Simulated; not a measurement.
Results at the PBE0-D4/def2-TZVP geometry: HOMO–LUMO gap (PBE0/def2-TZVPP) 6.45 eV; HOMO energy (PBE/def2-TZVPP) -5.50 eV; HOMO energy (ωB97M-V/def2-TZVPP) -8.68 eV.

Each molecule was computed in one conformer, which needn't be the lowest.

(1) Which molecule gave them?
A. `CCO[Si](C)(F)F`
B. `FC(F)(F)[SiH3]`
C. `N[Si](N)([SiH3])[SiH3]`
D. `CO[SiH2][GeH3]`

Answers

(1) C. The others give `FC(F)(F)[SiH3]`: 9.70, -8.05, -11.94; `CO[SiH2][GeH3]`: 7.46, -6.36, -9.73; `CCO[Si](C)(F)F`: 9.87, -7.16, -11.20.

Wall times of runs on species here: PBE0-D4/def2-TZVP vibrational analysis (2 runs), 59 s to 2.8 min each. They ran on 4 threads of Arm Neoverse V1 or Arm Neoverse V2. Shared hosts; development build.
